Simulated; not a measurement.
A set of 12 reactions (carbene extrusion), with CCSD(T)/CBS values in kJ/mol:

| reaction | ΔE |
| --- | --- |
| `CC(N)=C=O` → `NC=C=O` + `[CH2]` (triplet) | 445.0 |
| `CS[SiH2][AlH][NH2]` → `[CH2]` (triplet) + `[NH2][AlH][SiH2]S` | 422.3 |
| `OC[SiH]1C[SiH2]1` → `[CH2]` (triplet) + `O[SiH]1C[SiH2]1` | 277.1 |
| `C[C@H]1B[Si@@H]1F` → `F[SiH]1BC1` + `[CH2]` (triplet) | 424.2 |
| `C[O][In]([SH])[O]C` → `[CH2]` (triplet) + `C[O][In]([OH])[SH]` | 371.6 |
| `[CH3][In]([Br])[Br]` → `[CH2]` (triplet) + `[Br][InH][Br]` | 474.8 |
| `C[Si](O)(Cl)Br` → `[CH2]` (triplet) + `O[SiH](Cl)Br` | 494.9 |
| `CO[SiH]1OC1=N` → `[CH2]` (triplet) + `N=C1O[SiH]1O` | 382.4 |
| `C=CC[SiH](F)F` → `C=C[SiH](F)F` + `[CH2]` (triplet) | 443.7 |
| `CO[CH2][ZnH]` → `[CH2]` (triplet) + `C[O][ZnH]` | 321.4 |
| `[CH3][SnH2][CH3]` → `[CH3][SnH3]` + `[CH2]` (triplet) | 466.1 |
| `FC[S][SnH2][Cl]` → `[CH]F` + `[SH][SnH2][Cl]` | 356.6 |

Computed with an electronic-structure code on PBE0-D4/def2-TZVP structures; ΔE is electronic, products minus reactants. CCSD(T)/CBS is the MP2 limit (def2-TZVPP, def2-QZVPP) plus CCSD(T) − MP2 in def2-TZVPP, frozen cores. This one scheme is used for every species. DFT in def2-TZVPP. B3LYP here is the variant with VWN-RPA as its local correlation; programs differ in this. Triplets are unrestricted, without spin–orbit coupling. Elements past krypton have def2 core potentials. For Br, In, Sn outer-core shells are correlated without core-valence functions, which leaves a few kJ/mol of doubt a bond. Scalar relativity is left out up to krypton. One conformer a species, not always the lowest. Close contacts that the SMILES don't draw, and that count in the energies: H···Si 1.64 Å in `OC[SiH]1C[SiH2]1`; H···Si 1.63 Å in `O[SiH]1C[SiH2]1`.

Question: Give the mean, mean absolute and largest difference (level minus CCSD(T)/CBS, kJ/mol) for: PBE-D4, r2SCAN-D4, PBE0-D4, B3LYP-D4, ωB97X-V, ωB97M-V, B2PLYP, PBE, r2SCAN, B3LYP, HF/def2-TZVPP, SCS-MP2/def2-TZVPP, CCSD(T)/def2-TZVPP, CCSD/CBS(def2). (Best estimate.)

Answer: Computed: 
```
             level    mean  mean absolute  largest
            PBE-D4    11.1           11.4     27.2
         r2SCAN-D4   -18.0           21.6    -29.6
           PBE0-D4     1.2            5.6     24.6
          B3LYP-D4    -4.4            4.9    -14.8
           ωB97X-V     9.5            9.5     16.1
           ωB97M-V     2.0            4.0      9.8
            B2PLYP    -9.1            9.1    -14.7
               PBE     4.0            6.2     18.6
            r2SCAN   -19.9           23.2    -31.2
             B3LYP   -15.8           15.8    -24.0
     HF/def2-TZVPP  -144.1          144.1   -162.6
SCS-MP2/def2-TZVPP     1.5            2.2      4.2
CCSD(T)/def2-TZVPP   -10.8           10.8    -15.7
    CCSD/CBS(def2)   -11.9           11.9    -15.6
```

The largest T1 diagnostic in the set is 0.018, for `[CH]F` (customary mark 0.02).

CCSD(T)/CBS is a level of theory with its own doubt, and the functionals carry their triple-zeta basis error, so these figures describe this set and don't rank the functionals.

Wall-clock times of runs on species here (3 to 13 atoms): PBE-D4/def2-TZVPP single point (26 runs), 0.5 to 5.5 s each on 2 to 4 threads, plus one NVIDIA H100 GPU for one of the runs; r2SCAN-D4/def2-TZVPP single point (26 runs), 0.91 to 11 s each on 2 to 4 threads, plus one NVIDIA H100 GPU for one of the runs; B97M-V/def2-TZVPP single point (21 runs), 1.1 to 18 s each on 2 to 4 threads, plus one NVIDIA H100 GPU for one of the runs; wB97M-V/def2-TZVPP single point (26 runs), 1.6 to 25 s each on 2 to 4 threads, plus one NVIDIA H100 GPU for one of the runs; PBE0-D4/def2-TZVP relaxation (26 runs), 2.4 s to 2.2 min each on 2 to 4 threads, plus one NVIDIA H100 GPU for 2 of the runs; PBE0-D4/def2-TZVP vibrational analysis (21 runs), 1.9 s to 5.9 min each on 2 to 4 threads, plus one NVIDIA H100 GPU for one of the runs. They ran on various AMD EPYC, Arm Neoverse and Intel Xeon processors (where recorded). Some hosts and some GPUs were shared, so the times are rough. The program was a development build.
